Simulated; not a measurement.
Reaction (isomerisation): `O[Si]1([SiH3])CC1` → `C=CO[SiH2][SiH3]`

Isolated molecules relaxed with PBE0-D4/def2-TZVP; ΔE leaves out vibrations. CCSD(T)/CBS is the MP2 limit (def2-TZVPP, def2-QZVPP) plus CCSD(T) − MP2 in def2-TZVPP, frozen cores. Functionals use def2-TZVPP. B3LYP here is the variant with VWN-RPA as its local correlation; programs differ in this. One conformer a species, not always the lowest.

| level | ΔE (kcal/mol) | difference from CCSD(T)/CBS |
| --- | --- | --- |
| PBE-D4 | 10.8 | 1.3 |
| r2SCAN-D4 | 10.7 | 1.2 |
| PBE0-D4 | 12.0 | 2.5 |
| B3LYP-D4 | 5.5 | -4.0 |
| ωB97X-V | 9.8 | 0.3 |
| ωB97M-V | 10.2 | 0.7 |
| PBE | 10.5 | 1.0 |
| PBE0 | 11.7 | 2.2 |
| B3LYP | 4.9 | -4.6 |
| MP2/def2-TZVPP | 12.6 | 3.1 |
| CCSD/def2-TZVPP | 8.1 | -1.4 |
| HF/def2-QZVPP | -0.4 | -9.9 |
| MP2/def2-QZVPP | 13.0 | 3.5 |
| SCS-MP2/def2-QZVPP | 9.2 | -0.3 |
| HF/CBS(def2) | -0.4 | -9.9 |
| MP2/CBS(def2) | 13.5 | 4.0 |
| CCSD(T)/CBS | 9.5 | 0 |

Largest T1 diagnostic among the species: 0.013.

In def2-TZVPP, CCSD(T) changes the Hartree–Fock value by +8.9 kcal/mol (the triples alone add +0.5 kcal/mol) and MP2 changes it by +12.8 kcal/mol. From PBE to PBE0 (25 % exact exchange), in def2-TZVPP and without D4, ΔE moves by +1.3 kcal/mol.

CCSD(T)/CBS has its own doubt, a few kJ/mol and more with outer-core shells, so smaller differences from it don't rank the levels.

Wall times of runs on species here (13 atoms): PBE-D4/def2-TZVPP single point (2 runs), 2.8 to 3.3 s each; B3LYP-D4/def2-TZVPP single point (2 runs), 5 to 6.5 s each; MP2/def2-QZVPP single point (2 runs), 25 to 32 s each; PBE0-D4/def2-TZVP vibrational analysis, 3.8 min. They ran on 4 threads of Arm Neoverse V1 or Arm Neoverse V2. The hosts were shared with other jobs. The program was a development build.
